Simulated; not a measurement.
Results of a calculation; reference values are marked as such.
Te4+, 48 electrons, occupied as [Kr] 4d10 5s2 (the NIST ground configuration).

Code: a radial shooting solver on a logarithmic mesh with Libxc functionals. Model: Dirac Kohn-Sham, AM05, spin-unpolarised, spherical densities, point nucleus.

Energy parts (hartree):
part                        energy
total                  -6788.05306
kinetic                 7177.77036
electron-nucleus      -16418.97666
Hartree                 2622.50270
exchange-correlation    -169.34945

Orbitals (lengths in bohr, moments of r in powers of bohr; <r^-3> diverges for s and p1/2):
orbital,occ.,eigenvalue (hartree),<r^-3>,small-component weight
1s1/2,2,-1161.935,-,3.66e-02
2s1/2,2,-179.5249,-,7.79e-03
2p1/2,2,-168.3532,-,7.82e-03
2p3/2,4,-158.2819,4901,7.44e-03
3s1/2,2,-36.99702,-,2.29e-03
3p1/2,2,-32.40156,-,2.23e-03
3p3/2,4,-30.52414,932.6,2.13e-03
3d3/2,4,-22.40289,148.5,2.01e-03
3d5/2,6,-22.00984,137.8,1.98e-03
4s1/2,2,-7.61416,-,6.47e-04
4p1/2,2,-6.03207,-,5.85e-04
4p3/2,4,-5.67207,178.9,5.52e-04
4d3/2,4,-3.13979,21.29,4.13e-04
4d5/2,6,-3.08468,19.56,4.04e-04
5s1/2,2,-1.95797,-,1.34e-04

The highest occupied level is 5s1/2 at -53.279 eV. For comparison, the ionisation energy in NIST's Atomic Spectra Database is 59 eV (measured). In exact Kohn-Sham theory the highest level is minus the ionisation energy, but local and semilocal functionals leave it too shallow, through self-interaction and a potential that decays too fast; potentials with the right tail come closer. Summed over all electrons, <r^2> = 26.57 bohr^2, which gives a Langevin (diamagnetic) susceptibility term of -21 x 10^-6 cm^3/mol. The density falls to 0.001 e/bohr^3 at r = 3.23 bohr.

Run time: the run behind this took 0.13 s of wall time on one thread (processor not recorded).
